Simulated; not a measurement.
Consider the hydrogenolysis of the Si–O bond: `O[SiH2]C=S` + H₂ → `[SiH3]C=S` + H₂O.

Program: an electronic-structure code. Geometries: PBE0-D4/def2-TZVP. ΔE: electronic, gas phase. CBS: MP2 limit from def2 TZ/QZ plus the TZ coupled-cluster correction, frozen cores. This one scheme is used for every species. One conformer a species, not always the lowest.

| species | CCSD(T)/CBS(def2) energy (Eh) |
| --- | --- |
| `O[SiH2]C=S` | -802.50269 |
| H₂ | -1.17544 |
| `[SiH3]C=S` | -727.26865 |
| H₂O | -76.37941 |

Task: Work out ΔE.

Result: ΔE = (-727.26865) + (-76.37941) − (-802.50269) − (-1.17544) = 0.03007 Eh = +78.9 kJ/mol.

Largest T1 diagnostic among the species: 0.015.

From r2SCAN to r2SCAN0 (25 % exact exchange), in def2-TZVPP and without D4, ΔE moves by −3.7 kJ/mol. In def2-TZVPP, CCSD(T) changes the Hartree–Fock value by +7.5 kJ/mol (the triples alone add +3.2 kJ/mol) and MP2 changes it by +14.3 kJ/mol. The D4 term adds +6.2 kJ/mol with B3LYP and +3.2 kJ/mol with PBE0; it sums over pairs of atoms, weighted by their polarisabilities, and B3LYP, whose exchange is more repulsive, gets the larger term.

B3LYP here is the variant with VWN-RPA as its local correlation; programs differ in this.

Wall-clock times of runs on species here (2 to 8 atoms): PBE0-D4/def2-TZVPP single point (4 runs), 0.05 to 3.6 s each; PBE0-D4/def2-TZVP vibrational analysis (4 runs), 0.15 s to 2.2 min each. They ran on 2 threads of Arm Neoverse V1 (where recorded). Some hosts were shared with other jobs. The program was a development build.
